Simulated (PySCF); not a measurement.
## Spinor energies of Po⁻ (polonium, charge -1)

Start: [Xe] 4f14 5d10 6s2 6p5; 6p1/2 filled at m_j = +1/2; 6p3/2 filled at m_j = -3/2, -1/2, +1/2, +3/2. Calculated with PySCF 2.14 in x2c-SVPall-2c with one added diffuse shell each of s, p type (8s12p7d2f, 93 functions): generalised Hartree-Fock with the X2C-1e Hamiltonian and a Gaussian nucleus; one run each with spin-orbit coupling (SO) screened by Boettger's factors, then bare. This is a chosen level, not necessarily the ground level.

```json
{"spinor shell": "1s1/2", "electrons": "2", "ε, screened SO (eV)": "-93584.2", "ε, bare SO (eV)": "-93581.6", "weight of nominal j (bare SO)": "1.000", "rms radius, bare SO (bohr)": "0.0175"}
{"spinor shell": "2s1/2", "electrons": "2", "ε, screened SO (eV)": "-17040.1", "ε, bare SO (eV)": "-17039.3", "weight of nominal j (bare SO)": "1.000", "rms radius, bare SO (bohr)": "0.0706"}
{"spinor shell": "2p1/2", "electrons": "2", "ε, screened SO (eV)": "-16355.8", "ε, bare SO (eV)": "-16410.6", "weight of nominal j (bare SO)": "1.000", "rms radius, bare SO (bohr)": "0.0594"}
{"spinor shell": "2p3/2", "electrons": "4", "ε, screened SO (eV)": "-13893.9", "ε, bare SO (eV)": "-13878.1", "weight of nominal j (bare SO)": "1.000", "rms radius, bare SO (bohr)": "0.0682"}
{"spinor shell": "3s1/2", "electrons": "2", "ε, screened SO (eV)": "-4203.7", "ε, bare SO (eV)": "-4203.5", "weight of nominal j (bare SO)": "1.000", "rms radius, bare SO (bohr)": "0.180"}
{"spinor shell": "3p1/2", "electrons": "2", "ε, screened SO (eV)": "-3894.9", "ε, bare SO (eV)": "-3907.1", "weight of nominal j (bare SO)": "1.000", "rms radius, bare SO (bohr)": "0.171"}
{"spinor shell": "3p3/2", "electrons": "4", "ε, screened SO (eV)": "-3334.3", "ε, bare SO (eV)": "-3330.7", "weight of nominal j (bare SO)": "1.000", "rms radius, bare SO (bohr)": "0.189"}
{"spinor shell": "3d3/2", "electrons": "4", "ε, screened SO (eV)": "-2834.3", "ε, bare SO (eV)": "-2844.1", "weight of nominal j (bare SO)": "1.000", "rms radius, bare SO (bohr)": "0.165"}
{"spinor shell": "3d5/2", "electrons": "6", "ε, screened SO (eV)": "-2717.0", "ε, bare SO (eV)": "-2710.8", "weight of nominal j (bare SO)": "1.000", "rms radius, bare SO (bohr)": "0.170"}
{"spinor shell": "4s1/2", "electrons": "2", "ε, screened SO (eV)": "-1012.6", "ε, bare SO (eV)": "-1012.5", "weight of nominal j (bare SO)": "1.000", "rms radius, bare SO (bohr)": "0.393"}
{"spinor shell": "4p1/2", "electrons": "2", "ε, screened SO (eV)": "-876.33", "ε, bare SO (eV)": "-879.41", "weight of nominal j (bare SO)": "1.000", "rms radius, bare SO (bohr)": "0.395"}
{"spinor shell": "4p3/2", "electrons": "4", "ε, screened SO (eV)": "-735.61", "ε, bare SO (eV)": "-734.70", "weight of nominal j (bare SO)": "1.000", "rms radius, bare SO (bohr)": "0.431"}
{"spinor shell": "4d3/2", "electrons": "4", "ε, screened SO (eV)": "-513.62", "ε, bare SO (eV)": "-515.80", "weight of nominal j (bare SO)": "1.000", "rms radius, bare SO (bohr)": "0.440"}
{"spinor shell": "4d5/2", "electrons": "6", "ε, screened SO (eV)": "-487.32", "ε, bare SO (eV)": "-485.91", "weight of nominal j (bare SO)": "1.000", "rms radius, bare SO (bohr)": "0.447"}
{"spinor shell": "4f5/2", "electrons": "6", "ε, screened SO (eV)": "-196.50", "ε, bare SO (eV)": "-198.19", "weight of nominal j (bare SO)": "1.000", "rms radius, bare SO (bohr)": "0.465"}
{"spinor shell": "5s1/2", "electrons": "2", "ε, screened SO (eV)": "-190.04", "ε, bare SO (eV)": "-190.04", "weight of nominal j (bare SO)": "1.000", "rms radius, bare SO (bohr)": "0.867"}
{"spinor shell": "4f7/2", "electrons": "8", "ε, screened SO (eV)": "-190.63", "ε, bare SO (eV)": "-189.35", "weight of nominal j (bare SO)": "1.000", "rms radius, bare SO (bohr)": "0.468"}
{"spinor shell": "5p1/2", "electrons": "2", "ε, screened SO (eV)": "-139.76", "ε, bare SO (eV)": "-140.39", "weight of nominal j (bare SO)": "1.000", "rms radius, bare SO (bohr)": "0.921"}
{"spinor shell": "5p3/2", "electrons": "4", "ε, screened SO (eV)": "-112.08", "ε, bare SO (eV)": "-111.91", "weight of nominal j (bare SO)": "1.000", "rms radius, bare SO (bohr)": "1.01"}
{"spinor shell": "5d3/2", "electrons": "4", "ε, screened SO (eV)": "-38.006", "ε, bare SO (eV)": "-38.306", "weight of nominal j (bare SO)": "1.000", "rms radius, bare SO (bohr)": "1.24"}
{"spinor shell": "5d5/2", "electrons": "6", "ε, screened SO (eV)": "-34.518", "ε, bare SO (eV)": "-34.333", "weight of nominal j (bare SO)": "1.000", "rms radius, bare SO (bohr)": "1.27"}
{"spinor shell": "6s1/2", "electrons": "2", "ε, screened SO (eV)": "-15.753", "ε, bare SO (eV)": "-15.762", "weight of nominal j (bare SO)": "0.998", "rms radius, bare SO (bohr)": "2.31"}
{"spinor shell": "6p1/2", "electrons": "1", "ε, screened SO (eV)": "-5.357", "ε, bare SO (eV)": "-5.433", "weight of nominal j (bare SO)": "1.000", "rms radius, bare SO (bohr)": "2.83"}
{"spinor shell": "6p3/2", "electrons": "4", "ε, screened SO (eV)": "-1.750", "ε, bare SO (eV)": "-1.742", "weight of nominal j (bare SO)": "1.000", "rms radius, bare SO (bohr)": "3.56"}
```

| quantity | screened SO | bare SO |
| --- | --- | --- |
| E (hartree) | -22218.24427 | -22220.81824 |
| M_J | 1/2 | 1/2 |
| ⟨J²⟩ | 0.760 | 0.760 |
| ⟨L²⟩ | 2.321 | 2.339 |
| ⟨S²⟩ | 1.060 | 1.078 |

Each row is a mean over spinors that exchange with the open shell spreads, by up to 0.935 eV (6s1/2).

Breit and QED terms are absent; they matter most for the inner s and p1/2 levels.

Densities and radii are taken from the X2C orbitals without a picture-change correction, which distorts them close to the nucleus.
